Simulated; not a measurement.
Reaction (hydrogenolysis of a C–C bond): `C#CC(C)[SiH3]` + H₂ → `C#CC[SiH3]` + CH₄

Computed with an electronic-structure code on PBE0-D4/def2-TZVP structures; ΔE is electronic, products minus reactants. CCSD(T)/CBS adds triple-zeta CCSD(T) − MP2 to the extrapolated MP2 energy (def2 sets, frozen cores). This one scheme is used for every species. DFT in def2-TZVPP.

`C#CC(C)[SiH3]`:

```xyz
13

C     2.183    0.631   -1.165
C     1.305    0.155   -0.496
C     0.210   -0.388    0.281
C    -0.146    0.487    1.489
Si   -1.279   -0.623   -0.872
H     2.967    1.045   -1.753
H     0.491   -1.389    0.630
H     0.714    0.599    2.153
H    -0.965    0.043    2.058
H    -0.453    1.485    1.169
H    -1.713    0.701   -1.387
H    -0.918   -1.511   -2.005
H    -2.395   -1.236   -0.101
```

H₂:

Cartesian coordinates in Å:
```
H 0.348 -0.135 -0.003
H -0.348 0.135 0.003
```

`C#CC[SiH3]`:

Cartesian coordinates in Å:
```
C 0.709 2.083 -0.887
C 0.689 1.091 -0.210
C 0.609 -0.121 0.573
Si -0.903 -1.146 0.076
H 0.741 2.967 -1.479
H 1.508 -0.730 0.435
H 0.541 0.112 1.640
H -0.807 -1.517 -1.357
H -2.139 -0.357 0.305
H -0.947 -2.382 0.904
```

CH₄:

Cartesian coordinates in Å:
```
C 0.000 0.000 0.000
H -1.081 0.118 0.062
H 0.241 -0.752 -0.751
H 0.387 -0.316 0.968
H 0.454 0.951 -0.279
```

| species | PBE0 energy (Eh) |
| --- | --- |
| `C#CC(C)[SiH3]` | -446.40086 |
| H₂ | -1.16849 |
| `C#CC[SiH3]` | -407.12440 |
| CH₄ | -40.47541 |

Question: Work out ΔE.

Answer: ΔE = (-407.12440) + (-40.47541) − (-446.40086) − (-1.16849) = -0.03046 Eh = -19.1 kcal/mol. CCSD(T)/CBS gives -17.0 kcal/mol.

Largest T1 diagnostic among the species: 0.012.

In def2-TZVPP, CCSD(T) changes the Hartree–Fock value by +5.4 kcal/mol (the triples alone add +1.1 kcal/mol) and MP2 changes it by +6.6 kcal/mol. Leaving LDA and LC-ωPBE aside and taking each functional with its dispersion term where it has one, the values, not all of them listed here, spread over 4.0 kcal/mol, from B97M-V to revPBE-D4. LDA lies +2.3 kcal/mol from PBE without D4.

Wall-clock times of runs on species here (2 to 13 atoms): revPBE-D4/def2-TZVPP single point (4 runs), 0.1 to 2.6 s each; PBE-D4/def2-TZVPP single point (4 runs), 0.1 to 3.1 s each; LC-wPBE/def2-TZVPP single point (2 runs), 2.1 to 3.2 s each; B97M-V/def2-TZVPP single point (4 runs), 0.15 to 12 s each; CCSD(T)/def2-TZVPP single point (4 runs), 0.1 s to 3.6 min each; PBE0-D4/def2-TZVP vibrational analysis (4 runs), 0.15 s to 3.6 min each. They ran on 2 to 4 threads of AMD EPYC 9R14 or Arm Neoverse V1 (where recorded). Some hosts were shared, and the program was a development build.
